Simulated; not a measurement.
Results of a calculation; reference values are marked as such.
The francium ion Fr2+ inside a hard spherical wall (all orbitals vanish at R), configuration held at [Hg] 6p5 and not refilled when levels cross. Level of theory: scalar-relativistic Kohn-Sham, r2SCAN, spin-polarised, spherical densities, finite nucleus; open shells are filled with parallel spins first (spin-orbit coupling, left out, can overturn this in heavy ions); meta-GGA in the generalised Kohn-Sham scheme; Fermi nuclear charge, rms radius 5.6951 fm (a radial shooting solver on a logarithmic mesh with Libxc functionals). Eigenvalues in eV for spin up, with the zero of energy where the potential of the charges vanishes at infinity; a dash marks a level that is unbound or too diffuse for the functional's potential to be trusted. A positive occupied level is held by the wall or, in an anion where self-interaction has pushed it up, behind a barrier. The pressure on the wall is -dE/dV.

| R (bohr) | E (hartree) | kinetic (hartree) | e(5p) | e(5d) | e(6s) | e(6p) | e(7s, empty) | e(6d, empty) | pressure (GPa) |
|---|---|---|---|---|---|---|---|---|---|
| free | -24250.3542 | 27897.269 | -162.87 | -75.028 | -44.992 | -27.626 | -10.931 | -10.527 | 0 |
| 20 | -24250.3542 | 27897.269 | -162.87 | -75.028 | -44.992 | -27.626 | -10.931 | -10.527 | < 0.0001 |
| 15 | -24250.3542 | 27897.269 | -162.87 | -75.028 | -44.992 | -27.626 | -10.931 | -10.527 | < 0.0001 |
| 12 | -24250.3542 | 27897.269 | -162.87 | -75.028 | -44.992 | -27.626 | -10.930 | -10.527 | < 0.0001 |
| 10 | -24250.3542 | 27897.269 | -162.87 | -75.028 | -44.992 | -27.626 | -10.915 | -10.523 | < 0.0001 |
| 8 | -24250.3541 | 27897.269 | -162.87 | -75.027 | -44.992 | -27.625 | -10.755 | -10.479 | 0.00165 |
| 5 | -24250.3318 | 27897.499 | -162.35 | -74.521 | -44.592 | -27.180 | -5.966 | -8.623 | 4.67 |
| 3.5 | -24249.7761 | 27901.114 | -157.03 | -69.496 | -40.367 | -21.522 | 19.634 | 3.151 | 237 |
| 3 | -24248.6631 | 27906.918 | -151.07 | -63.965 | -34.625 | -13.386 | 48.200 | 17.194 | 962 |
| 2.5 | -24245.1908 | 27922.841 | -139.20 | -52.910 | -19.918 | 7.041 | 109.13 | 48.651 | 4490 |
| 2 | -24232.8346 | 27973.382 | -113.13 | -26.923 | 24.763 | 65.621 | 254.48 | 127.54 | 26700 |

Run times: 11 timed runs behind this needed 0.27 to 0.28 s of wall time each (median 0.27 s), on one thread (processor not recorded).
